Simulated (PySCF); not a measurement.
Cartesian coordinates in Å; atom numbers follow the order of the lines, from 1:
```xyz
11

Cu   -0.004   -0.019   -2.534
C     0.014   -0.018   -0.649
N    -0.806    0.651    0.195
C    -0.509    0.424    1.521
C     0.547   -0.431    1.525
N     0.837   -0.676    0.200
H    -1.546    1.253   -0.140
H    -1.060    0.875    2.341
H     1.102   -0.872    2.347
H     1.579   -1.280   -0.130
Cl   -0.057    0.007   -4.643
```

Geometry: PBE0-D3(BJ)/def2-SVP; GIAO absolute shieldings from PySCF 2.14, gas phase, non-relativistic, averaged over equivalent atoms.

At PBE/pcSseg-1 (pcSseg-2 on Cu) (202 basis functions, 46 s wall time on 1 thread of an Arm Neoverse V1, shared host):
```tsv
atoms	σ (ppm)
Cu1	681.8
C2	11.6
C4/C5	63.0
N3/N6	62.6
H7/H10	22.88
H8/H9	24.45
Cl11	1031.1
```

Problem. What do these become at PBE0/pcSseg-1 (pcSseg-2 on Cu)?

Solution. 
```
 atoms  σ at PBE0/pcSseg-1 (pcSseg-2 on Cu)  change
   Cu1                                935.2  +253.4
    C2                                  4.2    -7.4
 C4/C5                                 63.9    +0.9
 N3/N6                                 63.1    +0.5
H7/H10                                22.66   -0.22
 H8/H9                                24.28   -0.17
  Cl11                               1088.4   +57.3
```

The largest change is at Cu1 (Cu bonded to C, Cl). Cost: 202 basis functions, 42 s wall time on 1 thread of an Arm Neoverse V1, shared host.
